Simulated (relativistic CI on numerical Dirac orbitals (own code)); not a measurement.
Calculated at this level of theory: Dirac-Coulomb-Breit CI, separate exchange-only KLI orbitals for each configuration, model QED (radiative potential, 1s self-energy scaled to tabulated hydrogen-like ionisation energies), unscaled Slater integrals (own radial code, finite nucleus).

The strongest absorption lines from the ground level of an ion, among the configurations computed and to levels below about 10900 eV (vacuum wavelength in nm, gf): 0.14982 (0.38), 0.17344 (0.068), 0.19415 (1.6), 0.19918 (0.16), 0.24280 (0.54), 0.49879 (0.91), 1.4516 (0.56), 3.1187 (0.016).

(1) Which ion is it?
A. Db LXXXVIII
B. Cf LXXXI
C. Db LXXXVI
D. Db XC

Results:

(1) A. Db LXXXVIII has 18 electrons and the ground level 3s²3p⁶ ¹S0; the strongest line goes to 3s²3p⁵4d ¹P°1. The pattern of lines fixes the number of electrons, and along that sequence the line energies rise steadily with the charge (about as its square where n changes within one kind of shell, about linearly where n is kept but much faster in heavy ions where fine structure, which grows about as Z⁴, sets the gap, and irregularly where shells cross), which fixes Z. Configurations outside the model, such as inner-shell arrays, can give stronger lines. At this charge energies of transitions that change n are usually good to better than 1 %, and those within a shell (Δn = 0) to a few per cent.

LS names give the leading component of a level, which can be under half, so a name can repeat, a term be missing and a line seem to break the LS rules.

Time and hardware: the run behind this took 2.4 s of wall time on one thread of Intel Xeon Platinum 8259CL (Skylake/Cascade Lake). The host was shared with other jobs.
